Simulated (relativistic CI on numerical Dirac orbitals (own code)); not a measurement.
Calculated at this level of theory: Dirac-Coulomb-Breit CI, KLI orbitals optimised for each configuration, QED by a radiative potential, unscaled Slater integrals (own radial code, finite nucleus).

Configurations in the expansion (outside the closed core [Ar] 3d10): 4s²4p⁶4d⁷, 4s²4p⁶4d⁶4f, 4s²4p⁵4d⁸, 4s²4p⁵4d⁷4f, 4s4p⁶4d⁸, 4s4p⁶4d⁷4f, 4s²4p⁶4d⁶5s, 4s²4p⁶4d⁵4f5s, 4s²4p⁶4d⁶5p, 4s²4p⁵4d⁷5s, 4s²4p⁶4d⁶5f, 4p⁶4d⁸4f, 4s²4p⁶4d⁵5s5p, 4s4p⁶4d⁷5s, 4s²4p⁶4d⁶6s, 4p⁶4d⁹, 4p⁵4d¹⁰, 4p⁵4d⁹4f, 4s²4p⁶4d⁵5s², 4s²4p⁶4d⁴4f5s², 4s²4p⁵4d⁵4f5s², 4s4p⁶4d⁵4f5s², 4p⁶4d⁸5s, 4p⁵4d⁹5s, 4p⁵4d⁸4f5s, 4p⁶4d⁷5s², 4p⁶4d⁶4f5s², 4p⁵4d⁸5s², 4p⁵4d⁷4f5s². Double excitations out of closed p, d and f shells are left out; levels of such configurations are missing from the list, as are those of other unlisted configurations, and high levels can miss mixing partners.

At this charge energies of transitions that change n are usually good to better than 1 %, and those within a shell (Δn = 0) to a few per cent.

Outline of the computed level scheme of Pa XLIX. Lowest level of each configuration: 4s²4p⁶4d⁷ ⁴F9/2 at 0.000 eV; 4s²4p⁶4d⁶4f ⁴G°9/2 at 273.956 eV; 4s²4p⁵4d⁸ ⁴G°11/2 at 287.131 eV.

Some strong electric-dipole decays among the lowest 45 levels: 4s²4p⁶4d⁶4f ²G°9/2 → 4s²4p⁶4d⁷ ⁴F9/2 (3.2e+11 s⁻¹); 4s²4p⁵4d⁸ ⁴D°7/2 → 4s²4p⁶4d⁷ ⁴F9/2 (3.1e+11 s⁻¹); 4s²4p⁵4d⁸ ²P°1/2 → 4s²4p⁶4d⁷ ²P3/2 (3.1e+10 s⁻¹); 4s²4p⁵4d⁸ ⁴F°9/2 → 4s²4p⁶4d⁷ ⁴F9/2 (2.1e+10 s⁻¹); 4s²4p⁵4d⁸ ²D°5/2 → 4s²4p⁶4d⁷ ²P3/2 (1.5e+10 s⁻¹); 4s²4p⁶4d⁶4f ²F°5/2 → 4s²4p⁶4d⁷ ²P3/2 (1.3e+10 s⁻¹); 4s²4p⁵4d⁸ ⁴D°7/2 → 4s²4p⁶4d⁷ ²D5/2 (9.8e+09 s⁻¹); 4s²4p⁵4d⁸ ²F°7/2 → 4s²4p⁶4d⁷ ²D5/2 (8.4e+09 s⁻¹).

LS names give the leading component of a level, which can be under half, so a name can repeat, a term be missing and a line seem to break the LS rules.

The run behind this took 16 s (wall time) on one thread of AMD EPYC 7R43 (Zen 3). The host was shared with other jobs.
